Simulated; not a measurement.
Program: an electronic-structure code. Geometries: PBE0-D4/def2-TZVP. ΔE: electronic, gas phase. CCSD(T)/CBS adds triple-zeta CCSD(T) − MP2 to the extrapolated MP2 energy (def2 sets, frozen cores). DFT in def2-TZVPP. Elements past krypton have def2 core potentials. For Cd outer-core shells are correlated without core-valence functions, which leaves a few kJ/mol of doubt a bond. Each species was taken in one conformer, which may not be the lowest.

Reaction (substitution at a C–C bond): `CCO[SiH2]OC` + `C[N](C)[Cd][SH]` → `C[S][Cd][N](C)C` + `CO[SiH2]OC`

```
       level  ΔE (kJ/mol)
   r2SCAN-D4         38.8
HF/CBS(def2)         45.5
```

Question: What does CCSD(T)/CBS give? (Best estimate.)

Answer: the program gave: +40.6 kJ/mol. The listed levels differ from it by -1.8, 4.9 kJ/mol.

Largest T1 diagnostic among the species: 0.014.

From PBE to PBE0 (25 % exact exchange), in def2-TZVPP and without D4, ΔE moves by +3.8 kJ/mol. In def2-TZVPP, CCSD(T) changes the Hartree–Fock value by −3.3 kJ/mol (the triples alone add −1.7 kJ/mol) and MP2 changes it by −5.8 kJ/mol.

CCSD(T)/CBS has its own doubt, a few kJ/mol and more with outer-core shells, so smaller differences from it don't rank the levels.

Wall-clock times of runs on species here: PBE0-D4/def2-TZVP vibrational analysis (3 runs), 77 s to 3.4 min each. They ran on 2 to 4 threads of Intel Xeon Platinum 8259CL (where recorded), plus one NVIDIA H100 GPU for 2 of the runs. Some shared hosts and GPUs; development build.
